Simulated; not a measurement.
The gradient vanishes at this geometry of C5H10Si (point group C3v).

```xyz
16

C     -1.2135    -1.0344    -1.0136
Si    -0.0535     0.0234     0.0032
C      0.0306     1.7626    -0.6796
C     -0.5720     0.0394     1.8002
C      1.6317    -0.7138    -0.0996
C      2.7362    -1.1970    -0.1669
H     -2.2302    -0.6327    -0.9815
H     -1.2419    -2.0590    -0.6354
H     -0.8962    -1.0702    -2.0584
H     -0.9518     2.2414    -0.6382
H      0.3621     1.7589    -1.7206
H      0.7304     2.3750    -0.1061
H      0.1209     0.6320     2.4023
H     -1.5710     0.4708     1.9099
H     -0.5932    -0.9728     2.2106
H      3.7113    -1.6236    -0.2264
```
Charge 0, spin multiplicity 1.

Question: Is this stationary point a minimum or a saddle point for PBE0/def2-TZVP, restricted? Give the evidence from the Hessian.

Answer: Minimum. Modes (cm⁻¹): 122, 122, 147, 165, 165, 203, 204, 222, 355, 355, 556, 659 (the lowest ones).
